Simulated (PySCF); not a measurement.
Isomers of C8H12NP.

All values: PBE0/pcSseg-1 (PySCF) at GFN2-xTB geometries, gas phase, one conformer each.

(1) Rank by dipole moment, lowest first.
A. `[CH3:1][CH2:2][P:3]([CH3:4])[c:5]1[cH:6][cH:7][n:8][cH:9][cH:10]1` with C1–C2–P3–C4 -73°, C2–P3–C5–C6 164°
B. `[CH3:1][CH2:2][c:3]1[cH:4][n:5]([CH:6]2[CH2:7][CH2:8]2)[cH:9][p:10]1` with C1–C2–C3–C4 99°, C4–N5–C6–C7 -127°
C. `CC(C)(C)c1ccpcn1`
D. `[CH3:1][c:2]1[cH:3][p:4][c:5]([CH:6]([CH3:7])[CH3:8])[cH:9][n:10]1` with P4–C5–C6–C7 64°
E. `CC1=CC=CP=C1N(C)C`
F. `CC(C)(C)c1ncccp1`

(2) Rank by the highest Hirshfeld charge on any atom, highest value first.
A. `[CH3:1][c:2]1[cH:3][p:4][cH:5][n:6]1[CH:7]1[CH2:8][CH2:9][CH2:10]1` with C5–N6–C7–C8 18°, N6–C7–C8–C9 137°, C7–C8–C9–C10 -16°, C8–C9–C10–C7 16°, N6–C7–C10–C9 -137°
B. `[CH3:1][CH2:2][P:3]([CH3:4])[c:5]1[cH:6][cH:7][n:8][cH:9][cH:10]1` with C1–C2–P3–C4 -73°, C2–P3–C5–C6 164°
C. `[CH3:1][c:2]1[cH:3][n:4][c:5]([CH:6]([CH3:7])[CH3:8])[p:9][cH:10]1` with N4–C5–C6–C7 61°
D. `[CH3:1][c:2]1[cH:3][p:4][c:5]([CH:6]([CH3:7])[CH3:8])[cH:9][n:10]1` with P4–C5–C6–C7 64°
E. `CC(C)(c1pcccn1)C`

(3) Rank by LUMO energy, lowest first.
A. `[CH3:1][CH2:2][c:3]1[p:4][cH:5][n:6][c:7]([CH3:8])[c:9]1[CH3:10]` with C1–C2–C3–P4 98°
B. `[CH3:1][CH2:2][c:3]1[cH:4][n:5]([CH:6]2[CH2:7][CH2:8]2)[cH:9][p:10]1` with C1–C2–C3–C4 99°, C4–N5–C6–C7 -127°
C. `[CH3:1][CH2:2][P:3]([CH3:4])[c:5]1[cH:6][cH:7][cH:8][n:9][cH:10]1` with C1–C2–P3–C4 172°, C2–P3–C5–C6 -129°
D. `Cc1cccpc1N(C)C`
E. `[CH3:1][c:2]1[cH:3][p:4][cH:5][n:6]1[CH:7]1[CH2:8][CH2:9][CH2:10]1` with C5–N6–C7–C8 18°, N6–C7–C8–C9 137°, C7–C8–C9–C10 -16°, C8–C9–C10–C7 16°, N6–C7–C10–C9 -137°
F. `c1ccpc(n1)C(C)(C)C`

Results:

(1) D (0.74 D), F (1.11 D), E (1.73 D), C (1.93 D), A (2.76 D), B (3.77 D).

(2) B (+0.160 e), D (+0.132 e), E (+0.100 e), C (+0.077 e), A (+0.054 e).

(3) F (-1.78 eV), A (-1.49 eV), D (-1.18 eV), C (-0.86 eV), B (-0.11 eV), E (0.11 eV).

All values together:

```json
{"SMILES": "Cc1ccpc(N(C)C)c1", "μ (D)": "2.78", "HOMO (eV)": "-5.57", "LUMO (eV)": "-0.88", "lowest IAO charge (e)": "-0.423 (C)", "highest IAO charge (e)": "+0.224 (P)", "lowest Hirshfeld charge (e)": "-0.115 (C)", "highest Hirshfeld charge (e)": "+0.054 (H)"}
{"SMILES": "CCP(C)c1ccccn1", "μ (D)": "2.01", "HOMO (eV)": "-6.55", "LUMO (eV)": "-1.08", "lowest IAO charge (e)": "-0.606 (C)", "highest IAO charge (e)": "+0.465 (P)", "lowest Hirshfeld charge (e)": "-0.171 (C)", "highest Hirshfeld charge (e)": "+0.136 (P)"}
{"SMILES": "CC(C)(C)c1ccpcn1", "μ (D)": "1.93", "HOMO (eV)": "-6.93", "LUMO (eV)": "-1.68", "lowest IAO charge (e)": "-0.412 (C)", "highest IAO charge (e)": "+0.320 (P)", "lowest Hirshfeld charge (e)": "-0.127 (C)", "highest Hirshfeld charge (e)": "+0.085 (C)"}
{"SMILES": "CC(C)(C)c1ncccp1", "μ (D)": "1.11", "HOMO (eV)": "-6.83", "LUMO (eV)": "-1.78", "lowest IAO charge (e)": "-0.417 (C)", "highest IAO charge (e)": "+0.302 (P)", "lowest Hirshfeld charge (e)": "-0.128 (C)", "highest Hirshfeld charge (e)": "+0.100 (P)"}
{"SMILES": "CCc1cn(C2CC2)cp1", "μ (D)": "3.77", "HOMO (eV)": "-6.19", "LUMO (eV)": "-0.11", "lowest IAO charge (e)": "-0.411 (C)", "highest IAO charge (e)": "+0.224 (P)", "lowest Hirshfeld charge (e)": "-0.121 (C)", "highest Hirshfeld charge (e)": "+0.055 (H)"}
{"SMILES": "Cc1cpc(C(C)C)cn1", "μ (D)": "0.74", "HOMO (eV)": "-7.20", "LUMO (eV)": "-1.88", "lowest IAO charge (e)": "-0.436 (C)", "highest IAO charge (e)": "+0.387 (P)", "lowest Hirshfeld charge (e)": "-0.156 (N)", "highest Hirshfeld charge (e)": "+0.132 (P)"}
{"SMILES": "Cc1cnc(C(C)C)pc1", "μ (D)": "1.82", "HOMO (eV)": "-6.85", "LUMO (eV)": "-1.69", "lowest IAO charge (e)": "-0.426 (C)", "highest IAO charge (e)": "+0.308 (P)", "lowest Hirshfeld charge (e)": "-0.130 (N)", "highest Hirshfeld charge (e)": "+0.077 (P)"}
{"SMILES": "CCP(C)c1cccnc1", "μ (D)": "0.98", "HOMO (eV)": "-6.70", "LUMO (eV)": "-0.86", "lowest IAO charge (e)": "-0.606 (C)", "highest IAO charge (e)": "+0.488 (P)", "lowest Hirshfeld charge (e)": "-0.167 (C)", "highest Hirshfeld charge (e)": "+0.156 (P)"}
{"SMILES": "Cc1cccpc1N(C)C", "μ (D)": "1.73", "HOMO (eV)": "-5.96", "LUMO (eV)": "-1.18", "lowest IAO charge (e)": "-0.427 (C)", "highest IAO charge (e)": "+0.282 (P)", "lowest Hirshfeld charge (e)": "-0.122 (C)", "highest Hirshfeld charge (e)": "+0.057 (P)"}
{"SMILES": "CCP(C)c1ccncc1", "μ (D)": "2.76", "HOMO (eV)": "-6.73", "LUMO (eV)": "-0.89", "lowest IAO charge (e)": "-0.602 (C)", "highest IAO charge (e)": "+0.507 (P)", "lowest Hirshfeld charge (e)": "-0.168 (N)", "highest Hirshfeld charge (e)": "+0.160 (P)"}
{"SMILES": "CCc1pcnc(C)c1C", "μ (D)": "2.86", "HOMO (eV)": "-6.77", "LUMO (eV)": "-1.49", "lowest IAO charge (e)": "-0.435 (C)", "highest IAO charge (e)": "+0.288 (P)", "lowest Hirshfeld charge (e)": "-0.153 (N)", "highest Hirshfeld charge (e)": "+0.075 (C)"}
{"SMILES": "Cc1cpcn1C1CCC1", "μ (D)": "4.45", "HOMO (eV)": "-5.95", "LUMO (eV)": "0.11", "lowest IAO charge (e)": "-0.438 (C)", "highest IAO charge (e)": "+0.247 (P)", "lowest Hirshfeld charge (e)": "-0.160 (C)", "highest Hirshfeld charge (e)": "+0.054 (H)"}
```

Conformers: `[CH3:1][CH2:2][P:3]([CH3:4])[c:5]1[cH:6][cH:7][cH:8][cH:9][n:10]1` with C1–C2–P3–C4 173°, C2–P3–C5–C6 -130°; `[CH3:1][CH2:2][c:3]1[cH:4][n:5]([CH:6]2[CH2:7][CH2:8]2)[cH:9][p:10]1` with C1–C2–C3–C4 99°, C4–N5–C6–C7 -127°; `[CH3:1][c:2]1[cH:3][p:4][c:5]([CH:6]([CH3:7])[CH3:8])[cH:9][n:10]1` with P4–C5–C6–C7 64°; `[CH3:1][c:2]1[cH:3][n:4][c:5]([CH:6]([CH3:7])[CH3:8])[p:9][cH:10]1` with N4–C5–C6–C7 61°; `[CH3:1][CH2:2][P:3]([CH3:4])[c:5]1[cH:6][cH:7][cH:8][n:9][cH:10]1` with C1–C2–P3–C4 172°, C2–P3–C5–C6 -129°; `[CH3:1][CH2:2][P:3]([CH3:4])[c:5]1[cH:6][cH:7][n:8][cH:9][cH:10]1` with C1–C2–P3–C4 -73°, C2–P3–C5–C6 164°; `[CH3:1][CH2:2][c:3]1[p:4][cH:5][n:6][c:7]([CH3:8])[c:9]1[CH3:10]` with C1–C2–C3–P4 98°; `[CH3:1][c:2]1[cH:3][p:4][cH:5][n:6]1[CH:7]1[CH2:8][CH2:9][CH2:10]1` with C5–N6–C7–C8 18°, N6–C7–C8–C9 137°, C7–C8–C9–C10 -16°, C8–C9–C10–C7 16°, N6–C7–C10–C9 -137°.

Run times: 12 timed runs behind this (PBE0/pcSseg-1 NMR shielding; inputs of 22 atoms) took 52 s to 3.7 min of wall time each (median 72 s), on one thread of various Arm Neoverse and Intel Xeon processors (where recorded). Some hosts were shared with other jobs.
